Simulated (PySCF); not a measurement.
Intended: vanadium atom (V), quartet (typed; the unrestricted solution is spin-contaminated), PBE/6-31G (PySCF).

PySCF was given this input:
```python
from pyscf import gto, scf, dft

mol = gto.M(
    atom='''
V     0.000000    0.000000    0.000000
''',
    basis='6-31g',
    charge=0,
    spin=3,
    verbose=4,
)

mf = dft.UKS(mol)
mf.xc = 'pbe,'
mf.kernel()
```

The log (banner, timings and long lists left out):

```
cycle= 8 E= -942.614631054677  delta_E= -0.000489  |g|= 0.0184  |ddm|= 0.0439
cycle= 9 E= -942.614783339692  delta_E= -0.000152  |g|= 0.00367  |ddm|= 0.0212
cycle= 10 E= -942.614788904852  delta_E= -5.57e-06  |g|= 0.00253  |ddm|= 0.0112
cycle= 11 E= -942.61479214304  delta_E= -3.24e-06  |g|= 0.000693  |ddm|= 0.00426
cycle= 12 E= -942.614792447909  delta_E= -3.05e-07  |g|= 0.000107  |ddm|= 0.00172
cycle= 13 E= -942.614792549892  delta_E= -1.02e-07  |g|= 6.23e-05  |ddm|= 0.00135
cycle= 14 E= -942.614792622875  delta_E= -7.3e-08  |g|= 4.16e-05  |ddm|= 0.000951
cycle= 15 E= -942.614792736453  delta_E= -1.14e-07  |g|= 4.09e-05  |ddm|= 0.00154
cycle= 16 E= -942.614793411805  delta_E= -6.75e-07  |g|= 3.65e-05  |ddm|= 0.0101
cycle= 17 E= -942.614794918086  delta_E= -1.51e-06  |g|= 6.85e-05  |ddm|= 0.0433
cycle= 18 E= -942.614794919458  delta_E= -1.37e-09  |g|= 7.61e-05  |ddm|= 0.000408
cycle= 19 E= -942.614794940846  delta_E= -2.14e-08  |g|= 4.22e-05  |ddm|= 0.00157
cycle= 20 E= -942.614794944191  delta_E= -3.34e-09  |g|= 3.13e-05  |ddm|= 0.000391
cycle= 21 E= -942.614794947755  delta_E= -3.56e-09  |g|= 1.66e-05  |ddm|= 0.000909
cycle= 22 E= -942.614794994048  delta_E= -4.63e-08  |g|= 3.17e-05  |ddm|= 0.00382
cycle= 23 E= -942.614795017964  delta_E= -2.39e-08  |g|= 2.48e-05  |ddm|= 0.00148
cycle= 24 E= -942.614795059121  delta_E= -4.12e-08  |g|= 9.27e-06  |ddm|= 0.00273
cycle= 25 E= -942.614795063165  delta_E= -4.04e-09  |g|= 9.08e-06  |ddm|= 0.000498
cycle= 26 E= -942.614795065355  delta_E= -2.19e-09  |g|= 9.09e-06  |ddm|= 0.000505
cycle= 27 E= -942.614795067107  delta_E= -1.75e-09  |g|= 9.08e-06  |ddm|= 0.000204
cycle= 28 E= -942.614795069709  delta_E= -2.6e-09  |g|= 9.09e-06  |ddm|= 0.000171
cycle= 29 E= -942.614795070819  delta_E= -1.11e-09  |g|= 9.09e-06  |ddm|= 6.76e-05
cycle= 30 E= -942.61479506777  delta_E= 3.05e-09  |g|= 9.06e-06  |ddm|= 0.000207
cycle= 31 E= -942.614795065643  delta_E= 2.13e-09  |g|= 9e-06  |ddm|= 0.000289
cycle= 32 E= -942.614795062296  delta_E= 3.35e-09  |g|= 8.98e-06  |ddm|= 0.000477
cycle= 33 E= -942.614795003448  delta_E= 5.88e-08  |g|= 8.77e-06  |ddm|= 0.00362
cycle= 34 E= -942.61479475554  delta_E= 2.48e-07  |g|= 1.2e-05  |ddm|= 0.0186
cycle= 35 E= -942.614794895034  delta_E= -1.39e-07  |g|= 8.14e-06  |ddm|= 0.0116
cycle= 36 E= -942.614794859571  delta_E= 3.55e-08  |g|= 7.71e-06  |ddm|= 0.00271
cycle= 37 E= -942.614794826456  delta_E= 3.31e-08  |g|= 7.46e-06  |ddm|= 0.00261
cycle= 38 E= -942.614794772394  delta_E= 5.41e-08  |g|= 1.14e-05  |ddm|= 0.00523
cycle= 39 E= -942.614794726686  delta_E= 4.57e-08  |g|= 6.74e-06  |ddm|= 0.00471
cycle= 40 E= -942.614794701606  delta_E= 2.51e-08  |g|= 7.31e-06  |ddm|= 0.00279
cycle= 41 E= -942.614794693343  delta_E= 8.26e-09  |g|= 6.23e-06  |ddm|= 0.00138
cycle= 42 E= -942.614794690371  delta_E= 2.97e-09  |g|= 6.16e-06  |ddm|= 0.000641
cycle= 43 E= -942.614794692726  delta_E= -2.36e-09  |g|= 6.11e-06  |ddm|= 0.000273
cycle= 44 E= -942.614794689702  delta_E= 3.02e-09  |g|= 6.25e-06  |ddm|= 0.00129
cycle= 45 E= -942.614794696795  delta_E= -7.09e-09  |g|= 5.99e-06  |ddm|= 0.00068
cycle= 46 E= -942.614794709873  delta_E= -1.31e-08  |g|= 6e-06  |ddm|= 0.00249
cycle= 47 E= -942.614794749067  delta_E= -3.92e-08  |g|= 5.45e-06  |ddm|= 0.00434
cycle= 48 E= -942.614794764562  delta_E= -1.55e-08  |g|= 5.33e-06  |ddm|= 0.00167
cycle= 49 E= -942.61479478343  delta_E= -1.89e-08  |g|= 5.18e-06  |ddm|= 0.00207
cycle= 50 E= -942.614794815197  delta_E= -3.18e-08  |g|= 4.86e-06  |ddm|= 0.00359
SCF not converged.
SCF energy = -942.614794815197 after 50 cycles  <S^2> = 3.7640493  2S+1 = 4.0070185
```

Find the mistake and give the fix.

A comma was put behind the name, which keeps the exchange part alone. The run doesn't converge: `SCF not converged.`. Mend: 'pbe'.
```diff
 mf = dft.UKS(mol)
-mf.xc = 'pbe,'
+mf.xc = 'pbe'
 mf.kernel()
```
The mended run converges to -943.54616 Eh.
